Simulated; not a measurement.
Computed with an electronic-structure code on PBE0-D4/def2-TZVP structures; ΔE is electronic, products minus reactants. CBS: MP2 limit from def2 TZ/QZ plus the TZ coupled-cluster correction, frozen cores. DFT in def2-TZVPP. B3LYP here is the variant with VWN-RPA as its local correlation; programs differ in this. One conformer a species, not always the lowest.

`C[SiH](O)[SiH](O)O` + `O[SiH2]OCF` → `O[SiH](O)CF` + `C[SiH](O)O[SiH2]O`  (redistribution)

`C[SiH](O)[SiH](O)O`:

```xyz
14

C     1.058   -1.029   -1.601
Si   -0.350   -0.105   -0.791
O    -1.530   -1.143   -0.232
Si    0.239    0.928    1.233
O    -0.509    2.396    1.253
O    -0.270   -0.090    2.426
H     1.521   -1.733   -0.906
H     1.827   -0.325   -1.933
H     0.718   -1.586   -2.479
H    -0.934    0.831   -1.797
H    -2.070   -1.605   -0.875
H     1.691    1.115    1.499
H    -0.353    2.965    2.009
H    -1.038   -0.620    2.194
```

`O[SiH2]OCF`:

Z-matrix (Å, degrees):
```
Si
O 1 1.653
O 1 1.640 2 111.8
H 1 1.475 2 111.6 3 -117.3
H 1 1.480 2 103.2 3 120.7
C 2 1.373 1 125.6 3 56.3
H 3 0.958 1 118.2 2 71.4
F 6 1.376 2 110.5 1 68.0
H 6 1.092 2 108.5 1 -174.3
H 6 1.096 2 111.9 1 -51.0
```

`O[SiH](O)CF`:

Cartesian coordinates in Å:
```
O -1.004 1.272 -0.733
Si -0.715 -0.161 0.010
O -1.213 -0.082 1.565
C 1.147 -0.471 -0.109
F 1.562 -0.153 -1.411
H -0.414 1.499 -1.455
H -1.475 -1.278 -0.593
H -1.026 0.721 2.054
H 1.425 -1.511 0.088
H 1.711 0.163 0.584
```

`C[SiH](O)O[SiH2]O`:

```xyz
14

C     2.163   -0.324    1.136
Si    0.960    0.052   -0.213
O     0.578   -1.361   -0.956
O    -0.403    0.741    0.410
Si   -1.996    0.527    0.154
O    -2.260   -0.044   -1.374
H     1.732   -1.031    1.848
H     2.435    0.587    1.674
H     3.075   -0.764    0.724
H     1.512    1.027   -1.191
H    -0.177   -1.338   -1.551
H    -2.527   -0.505    1.070
H    -2.675    1.834    0.332
H    -2.418    0.600   -2.065
```

```csv
level,ΔE (kcal/mol),difference from CCSD(T)/CBS
PBE-D4,-38.8,7.4
r2SCAN-D4,-44.6,1.6
PBE0-D4,-41.3,4.9
B3LYP-D4,-44.2,2.0
ωB97X-V,-43.5,2.7
ωB97M-V,-46.3,-0.1
B2PLYP,-45.4,0.8
PBE,-38.6,7.6
r2SCAN,-44.6,1.6
PBE0,-41.1,5.1
B3LYP,-43.8,2.4
HF/def2-TZVPP,-47.9,-1.7
MP2/def2-TZVPP,-47.2,-1.0
SCS-MP2/def2-TZVPP,-46.8,-0.6
CCSD/def2-TZVPP,-45.9,0.3
CCSD(T)/def2-TZVPP,-45.2,1.0
HF/def2-QZVPP,-48.5,-2.3
MP2/def2-QZVPP,-48.0,-1.8
SCS-MP2/def2-QZVPP,-47.6,-1.4
HF/CBS(def2),-48.6,-2.4
MP2/CBS(def2),-48.2,-2.0
CCSD/CBS(def2),-46.9,-0.7
CCSD(T)/CBS,-46.2,0
```

Largest T1 diagnostic among the species: 0.012.

From PBE to PBE0 (25 % exact exchange), in def2-TZVPP and without D4, ΔE moves by −2.6 kcal/mol.

CCSD(T)/CBS has its own doubt, a few kJ/mol and more with outer-core shells, so smaller differences from it don't rank the levels.

Wall-clock times of runs on species here (10 to 14 atoms): PBE0-D4/def2-TZVPP single point (4 runs), 2.4 to 4.2 s each on 2 to 4 threads, plus one NVIDIA H100 GPU for 2 of the runs; B3LYP-D4/def2-TZVPP single point (4 runs), 3.3 to 6 s each on 2 to 4 threads, plus one NVIDIA H100 GPU for 2 of the runs; wB97M-V/def2-TZVPP single point (4 runs), 4.6 to 15 s each on 2 to 4 threads, plus one NVIDIA H100 GPU for 2 of the runs; PBE0-D4/def2-TZVP relaxation (4 runs), 62 s to 2.8 min each on 2 to 4 threads, plus one NVIDIA H100 GPU for 2 of the runs. They ran on various AMD EPYC and Arm Neoverse processors. The hosts and some GPUs were shared with other jobs. The program was a development build.
